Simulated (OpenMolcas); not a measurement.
Rn4+: effect of the active space

```json
{
  "Program": "OpenMolcas",
  "Method": "CASSCF",
  "Basis": "ANO-RCC-VDZP",
  "Scalar Hamiltonian": "DKH2, point nucleus",
  "Spin-orbit coupling": "RASSI with atomic mean-field integrals over the reference wave functions, term energies averaged over their components"
}
```

A. 2 electrons in 3 orbitals (6p); 2S+1 = 3 even, 3 roots; 2S+1 = 1 even, 6 roots; cost of the order of 1.8 core-seconds
B. 4 electrons in 4 orbitals (6s 6p); 2S+1 = 3 even, 6 roots; 2S+1 = 1 even, 11 roots; 2S+1 = 5 odd, 1 root; 2S+1 = 3 odd, 9 roots; 2S+1 = 1 odd, 8 roots; cost of the order of 11 core-seconds

Energies in eV above 6s2 6p2 3P0.

| Level | A | B |
| --- | --- | --- |
| 6s2 6p2 3P0 | 0.0000 | 0.0000 |
| 6s2 6p2 3P1 | 4.1457 | 4.2518 |
| 6s2 6p2 1D2 [52 %] | 5.0474 | 5.1383 |
| 6s2 6p2 3P2 [52 %] | 9.8664 | 9.9159 |
| 6s2 6p2 1S0 | 11.9645 | 11.6246 |

Between A and B the level of the table that moves most is 6s2 6p2 1S0, by 2700 cm-1 (lowest in B, highest in A).

Spin-orbit splittings of 6p shells tend to come out small when the coupling is added on scalar orbitals. The basis is small and was not contracted for so high a charge. With the s shell closed, the reference lacks s² → p² mixing (holds for A). Only configurations of the active space appear. The table leaves out levels that lie high or whose names do not pair safely across all columns.

A share in square brackets marks a mixed level and gives the weight of the term that names it, the lowest over the columns.
